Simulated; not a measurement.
## MP2, SCS-MP2 and SOS-MP2 from spin components

System: H$_{3}$O$_{3}$Si, charge +1, singlet, at a GFN2-xTB geometry (a state made from the parent by changing its charge). Level: the program with MP2/aug-cc-pVDZ. Sums are taken with unrounded values, so a last digit can differ.

The input:
Input:
```yaml
crystal:
  periodic: [false, false, false]
  atoms:
    - {symbol: O, position_ang: [-1.12960250, -0.84357260, -0.60285444]}
    - {symbol: Si, position_ang: [0.01662464, 0.01491771, 0.00929402]}
    - {symbol: O, position_ang: [-0.20937217, 1.55431557, 0.17648627]}
    - {symbol: O, position_ang: [1.25731395, -0.85448987, 0.36884230]}
    - {symbol: H, position_ang: [-2.00721277, -0.61189348, -0.92176481]}
    - {symbol: H, position_ang: [0.29419884, 2.30139654, 0.50774774]}
    - {symbol: H, position_ang: [2.13355472, -0.74837579, 0.74410777]}
basis:
  gaussian:
    orbitals: aug-cc-pVDZ
total_charge: 1
magnetization: {spin_polarized: false}
correlation: {method: mp2}
```

It gave an SCF energy of -515.160712 Eh, a same-spin correlation energy of -0.179748 Eh and an opposite-spin one of -0.493181 Eh.

Problem. Work out the MP2, SCS-MP2 (6/5 and 1/3) and SOS-MP2 (1.3 and 0) correlation and total energies.

Solution. MP2: -0.493181 + (-0.179748) = -0.672929 Eh, total -515.833641 Eh, as the program printed. SCS-MP2: 1.2 × (-0.493181) + (-0.179748)/3 = -0.651733 Eh, total -515.812445 Eh. SOS-MP2: 1.3 × (-0.493181) = -0.641135 Eh, total -515.801847 Eh. Opposite spins carry 73 % of the MP2 correlation; same-spin pairs are already kept apart by exchange.
